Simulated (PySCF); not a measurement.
Heteroatom series: fused [3,2-b] biheterole. All species are isolated molecules in the gas phase. Strings in code marks are SMILES.

A: E = [Se] (`c1cc2c(cc[se]2)[se]1`)
B: E = [Ge](C)(C) (`[C]12C=[CH][Ge]([CH3])([C]=1C=[CH][Ge]2([CH3])[CH3])[CH3]`)
C: E = C(=S) (`c1(ccc2=c1ccc2=S)=S`)
D: E = [BH] (`C1C2BC=CC=2BC=1`)

**Question.** Put the candidates in order of HOMO, lowest first, for PBE-D3(BJ)/def2-TZVP // PBE-D3(BJ)/def2-SVP (PySCF).

**Answer.** C (-5.51 eV), A (-5.26 eV), D (-5.09 eV), B (-4.85 eV)
